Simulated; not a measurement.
Consider the redistribution: `C[S][Zn][OH]` + `BCBr` → `C[S][Zn][Br]` + `BCO`.

Gas-phase electronic energies from the program, PBE0-D4/def2-TZVP geometries. CCSD(T)/CBS is the MP2 limit (def2-TZVPP, def2-QZVPP) plus CCSD(T) − MP2 in def2-TZVPP, frozen cores. DFT in def2-TZVPP. B3LYP here is the variant with VWN-RPA as its local correlation; programs differ in this. For Br outer-core shells are correlated without core-valence functions, which leaves a few kJ/mol of doubt a bond. Scalar relativity is left out up to krypton. One conformer a species, not always the lowest. Close contacts that the SMILES don't draw, and that count in the energies: Br···B 2.32 Å in `BCBr`; O···B 1.68 Å in `BCO`.

```csv
level,ΔE (kcal/mol),difference from CCSD(T)/CBS
PBE-D4,-12.2,0.2
r2SCAN-D4,-13.4,-1.0
PBE0-D4,-14.7,-2.3
B3LYP-D4,-12.9,-0.5
ωB97X-V,-15.0,-2.6
ωB97M-V,-14.8,-2.4
B2PLYP,-12.3,0.1
PBE,-12.5,-0.1
r2SCAN,-13.4,-1.0
PBE0,-14.9,-2.5
B3LYP,-13.4,-1.0
HF/def2-TZVPP,-18.6,-6.2
MP2/def2-TZVPP,-10.5,1.9
SCS-MP2/def2-TZVPP,-11.3,1.1
CCSD/def2-TZVPP,-13.0,-0.6
CCSD(T)/def2-TZVPP,-12.1,0.3
HF/def2-QZVPP,-17.9,-5.5
MP2/def2-QZVPP,-10.4,2.0
SCS-MP2/def2-QZVPP,-11.2,1.2
HF/CBS(def2),-17.8,-5.4
MP2/CBS(def2),-10.8,1.6
CCSD/CBS(def2),-13.3,-0.9
CCSD(T)/CBS,-12.4,0
```

Largest T1 diagnostic among the species: 0.015.

From PBE to PBE0 (25 % exact exchange), in def2-TZVPP and without D4, ΔE moves by −2.4 kcal/mol. In def2-TZVPP, CCSD(T) changes the Hartree–Fock value by +6.5 kcal/mol (the triples alone add +0.9 kcal/mol) and MP2 changes it by +8.1 kcal/mol.

CCSD(T)/CBS has its own doubt, a few kJ/mol and more with outer-core shells, so smaller differences from it don't rank the levels.

Wall-clock times of runs on species here (7 to 8 atoms): PBE-D4/def2-TZVPP single point (4 runs), 0.95 to 1.6 s each on 2 to 4 threads; r2SCAN-D4/def2-TZVPP single point (4 runs), 1.6 to 2.8 s each on 2 to 4 threads; MP2/def2-QZVPP single point (2 runs), 6.5 to 10 s each on 2 threads; PBE0-D4/def2-TZVP vibrational analysis (3 runs), 34 to 73 s each on 2 to 4 threads. They ran on various AMD EPYC, Arm Neoverse and Intel Xeon processors. The hosts were shared with other jobs. The program was a development build.
